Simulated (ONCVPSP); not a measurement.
Logarithmic derivatives: germanium, ONCV

```
Element                 : Ge
Generator               : ONCVPSP 4.0.1
Type                    : optimised norm-conserving Vanderbilt (ONCV)
Functional              : PBE
Relativity              : scalar-relativistic
Frozen core             : [Ne]
Valence charge          : 22
Reference configuration : 3s2 3p6 3d10 4s1.5 4p2.5
Partial waves           : 3s+4s: rc 1.20 bohr, ncon 4, nbas 7, qcut 8.7 1/bohr, 2 projectors; 3p+4p: rc 0.95 bohr, ncon 4, nbas 7, qcut 14.4 1/bohr, 2 projectors; 3d: rc 0.90 bohr, ncon 5, nbas 9, qcut 17.2 1/bohr, 2 projectors, debl 3.1 Ha
Local potential         : polynomial inside 0.70 bohr (lpopt 5, dvloc0 1 Ha)
Core correction         : polynomial model core, fcfact 0.3
```

The phase is arctan(r·R′/R) of the radial function R(r), unwrapped; energies in Ha, scanned from -8 to 5 Ha. A pole is an energy at which the radial function vanishes at the test radius. The pseudo phase is shifted by a multiple of π to meet the all-electron one at the reference energy, and phase errors are pseudo minus all-electron; the curves can meet again beyond the range given. Levels narrower than the energy grid can be missing from the lists of poles.

Question: For each channel, where are the poles, and over which energies does the pseudopotential scatter like the atom?

Answer:

```json
{"channel": "s", "radius (bohr)": "1.22", "reference energy (Ha)": "-0.45", "poles, all-electron": "-5.87", "poles, pseudo": "-5.87", "unbroken range about the reference energy with phases within 0.05 rad": "the whole range", "phase error 1 Ha above the reference energy (rad)": "-0.000"}
{"channel": "p", "radius (bohr)": "0.96", "reference energy (Ha)": "-0.16", "poles, all-electron": "-2.45", "poles, pseudo": "-2.45", "unbroken range about the reference energy with phases within 0.05 rad": "the whole range", "phase error 1 Ha above the reference energy (rad)": "+0.000"}
{"channel": "d", "radius (bohr)": "0.91", "reference energy (Ha)": "-1.11", "poles, all-electron": "1.13", "poles, pseudo": "1.13", "unbroken range about the reference energy with phases within 0.05 rad": "the whole range", "phase error 1 Ha above the reference energy (rad)": "+0.000"}
```

Phases in the p channel:

```json
{"E (Ha)": "-7.96", "all-electron": "0.893", "pseudo": "0.893"}
{"E (Ha)": "-7.24", "all-electron": "0.695", "pseudo": "0.695"}
{"E (Ha)": "-6.52", "all-electron": "0.314", "pseudo": "0.314"}
{"E (Ha)": "-5.80", "all-electron": "-0.328", "pseudo": "-0.328"}
{"E (Ha)": "-5.08", "all-electron": "-0.912", "pseudo": "-0.912"}
{"E (Ha)": "-4.36", "all-electron": "-1.233", "pseudo": "-1.233"}
{"E (Ha)": "-3.64", "all-electron": "-1.408", "pseudo": "-1.408"}
{"E (Ha)": "-2.92", "all-electron": "-1.518", "pseudo": "-1.518"}
{"E (Ha)": "-2.20", "all-electron": "-1.596", "pseudo": "-1.596"}
{"E (Ha)": "-1.48", "all-electron": "-1.658", "pseudo": "-1.658"}
{"E (Ha)": "-0.76", "all-electron": "-1.712", "pseudo": "-1.712"}
{"E (Ha)": "-0.04", "all-electron": "-1.763", "pseudo": "-1.763"}
{"E (Ha)": "0.68", "all-electron": "-1.816", "pseudo": "-1.816"}
{"E (Ha)": "1.40", "all-electron": "-1.873", "pseudo": "-1.873"}
{"E (Ha)": "2.12", "all-electron": "-1.940", "pseudo": "-1.940"}
{"E (Ha)": "2.84", "all-electron": "-2.024", "pseudo": "-2.024"}
{"E (Ha)": "3.56", "all-electron": "-2.135", "pseudo": "-2.135"}
{"E (Ha)": "4.28", "all-electron": "-2.290", "pseudo": "-2.290"}
{"E (Ha)": "5.00", "all-electron": "-2.518", "pseudo": "-2.518"}
```

Run time: the ONCVPSP run behind this needed 5.1 s of wall time on one thread (processor not recorded).
